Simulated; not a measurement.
Isoelectronic series with 49 electrons, all held in the configuration [Kr] 4d10 4f3, which need not be the ground one along the series. Calculated with a radial shooting solver on a logarithmic mesh with Libxc functionals: Dirac Kohn-Sham, PBE, spin-unpolarised, spherical densities, point nucleus; open shells fill j = l - 1/2 first. Total energies (hartree) and mean radii <r> (bohr) (* marks an orbital that is empty in some or all of the ions):

| ion | E (hartree) | 5p1/2* | 5s1/2* | 4f7/2* | 4f5/2 | 4d5/2 |
|---|---|---|---|---|---|---|
| Ac40+ | -24841.9248 | 0.5827 | 0.5773 | 0.3216 | 0.3181 | 0.3449 |
| Pu45+ | -28413.4890 | 0.5282 | 0.5249 | 0.2940 | 0.2904 | 0.3177 |
| Es50+ | -32325.6364 | 0.4816 | 0.4798 | 0.2710 | 0.2672 | 0.2944 |
| Rf55+ | -36619.8061 | 0.4409 | 0.4402 | 0.2514 | 0.2475 | 0.2743 |
| Fl65+ | -46608.7876 | 0.3725 | 0.3733 | 0.2199 | 0.2158 | 0.2413 |

Estimate the row of Mt60+.

Answer. E (hartree) -41353.1723; 5p1/2* 0.4049; 5s1/2* 0.4051; 4f7/2* 0.2346; 4f5/2 0.2306; 4d5/2 0.2568.

Time and hardware: 6 timed runs behind this took 0.18 s of wall time each, on one thread (processor not recorded).
